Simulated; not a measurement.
Values are calculated unless marked as measured or tabulated.
Initial-state core-level shifts of the nobelium ion No+ when its valence configuration changes from [Rn] 5f14 7s1. Code: a radial shooting solver on a logarithmic mesh with Libxc functionals. Model: scalar-relativistic Kohn-Sham, r2SCAN, spin-polarised, spherical densities, finite nucleus; open shells are filled with parallel spins first (spin-orbit coupling, left out, can overturn this in heavy ions); meta-GGA in the generalised Kohn-Sham scheme; Fermi nuclear charge, rms radius 5.9 fm (estimated from 0.836 A^(1/3) + 0.57 fm). Shifts are changes of the shell-averaged eigenvalues in eV (positive: less bound); the change of the density at the nucleus, which sets a Mossbauer isomer shift, is in e/bohr^3, on a base of 1.636e+07.

5f14 7p1: 2p -1.889; 3p -1.878; 5d -1.895; 6s -1.953; density at nucleus -382
5f14 6d1: 2p +0.735; 3p +0.723; 5d +0.771; 6s +0.853; density at nucleus -378
5f13 7s2: 2p -7.645; 3p -7.942; 5d -7.500; 6s -5.925; density at nucleus +727
5f13 7s1 7p1: 2p -9.295; 3p -9.586; 5d -9.155; 6s -7.622; density at nucleus +272
5f13 6d1 7s1: 2p -6.188; 3p -6.505; 5d -6.022; 6s -4.399; density at nucleus +259
5f13.5 7s1 7p0.5: 2p -4.584; 3p -4.721; 5d -4.536; 6s -3.823; density at nucleus +124
5f13 7s1.5 7p0.5: 2p -8.547; 3p -8.841; 5d -8.403; 6s -6.846; density at nucleus +499
5f12 6d1 7s2: 2p -14.176; 3p -14.853; 5d -13.711; 6s -10.206; density at nucleus +1055
5f11 6d1 7s2 7p1: 2p -24.453; 3p -25.536; 5d -23.499; 6s -17.853; density at nucleus +1501

Run times: 10 timed runs behind this took 0.43 to 0.47 s of wall time each (median 0.46 s), on one thread (processor not recorded).
